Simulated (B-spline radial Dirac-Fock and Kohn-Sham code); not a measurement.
## Internal conversion coefficients of Rf at 300 keV

Z = 104 (rutherfordium), transition energy 300 keV. Method: a Dirac-Hartree-Slater potential of the neutral atom with a Latter tail (no hole, which puts coefficients of high multipoles low close above an edge), finite nucleus with surface currents. Computed with a B-spline atomic structure program. Subshells that would emit electrons below 1 keV are left out.

```csv
subshell,electron energy (keV),E4,E5,M3,M4,M5
K,142.31,0.410,0.791,8.54,13.7,22.0
L1,268.96,1.38,6.33,5.71,19.2,65.8
L2,269.84,9.87,50.4,1.36,5.67,23.1
L3,277.09,1.69,8.23,2.54,20.8,134
M1,291.84,0.481,2.39,1.67,6.21,23.6
M2,292.26,3.14,17.1,0.424,1.89,8.21
M3,293.99,0.540,2.72,0.840,7.34,51.0
M4,294.66,0.100,1.57,0.0176,0.199,1.74
M5,294.99,0.0538,0.607,0.00472,0.187,2.91
total,,19.4,100,22.3,81.6,369
```

Question: For a pure M4 transition, what fraction of decays emits a photon?

Answer: 1/(1 + α) = 0.0121 with the total α = 81.6; the total includes the outer subshells that are not listed.
